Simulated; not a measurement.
The numbers below are computed, except where a source is named.
Be2+, configuration 1s1 2s1 (not the ground configuration).

Level of theory: non-relativistic Kohn-Sham, HCTH/407, spin-polarised, spherical densities, point nucleus; open shells are filled with parallel spins first (a radial shooting solver on a logarithmic mesh with Libxc functionals).

Energy parts (hartree):
| part | energy |
|---|---|
| total | -9.30026 |
| kinetic | 9.26462 |
| electron-nucleus | -19.21550 |
| Hartree | 2.21868 |
| exchange-correlation | -1.56806 |

Orbitals (lengths in bohr, moments of r in powers of bohr; r(max) is where P^2 peaks; r(90%) holds 90 % of the orbital's charge):
orbital,occ.,eigenvalue (hartree),r(max),r(90%)
1s up,1,-6.38844,0.2505,0.672
2s up,1,-1.12714,1.491,2.64
2p up,0,-0.98038,1.320,2.56

The highest occupied level is 2s up at -30.671 eV. The electron density at the nucleus is 21.85 e/bohr^3. Spin moment in Bohr magnetons: 2. Virial ratio -V/T = 2.00385. The density falls to 0.001 e/bohr^3 at r = 2.95 bohr.

Timing: the run behind this needed 0.1 s of wall time on one thread (processor not recorded).
